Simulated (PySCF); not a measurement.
boron oxyfluoride (BFO), singlet, geometry from GFN2-xTB. Base run: PySCF with DF-B3LYP/d-aug-cc-pVTZ.

Here is a job for PySCF.
```python
from pyscf import gto, scf, dft
import numpy

mol = gto.Mole()
mol.atom = '''
    F    -0.000000   -0.000000   -1.189254
    B     0.000000    0.000000    0.092502
    O     0.000000    0.000000    1.280097
'''
mol.basis = 'd-aug-cc-pvtz'
mol.charge = 0
mol.spin = 0
mol.verbose = 4
mol.build()
print('smallest overlap eigenvalue', numpy.linalg.eigvalsh(mol.intor('int1e_ovlp'))[0])

mf = dft.RKS(mol)
mf.xc = 'b3lyp'
mf = mf.density_fit(auxbasis='def2-universal-jkfit')
mf.kernel()
mf.analyze()
```

The base run was repeated with changes; each row names its change, and settings that it needs were set with it.

```
change                               ΔE vs base (mEh)  basis functions  orbitals kept  dipole (D)  SCF cycles        outcome
-----------------------------------  ----------------  ---------------  -------------  ----------  ----------  -------------
base                                            0.000              186            186        2.09           9      converged
remove_linear_dep_ threshold = 1e-8             0.000              186            186        2.09           9      converged
remove_linear_dep_ threshold = 1e-2                 -              186              -           -          50  not converged
remove_linear_dep_ threshold = 1e-5             0.000              186            186        2.09           9      converged
cart = on                                      -3.561              225            225        2.09           9      converged
remove_linear_dep_ threshold = 1e-3                 -              186              -           -          50  not converged
remove_linear_dep_ threshold = 1e-4                 -              186              -           -          50  not converged
remove_linear_dep_ threshold = 1e-6             0.000              186            186        2.09           9      converged
```
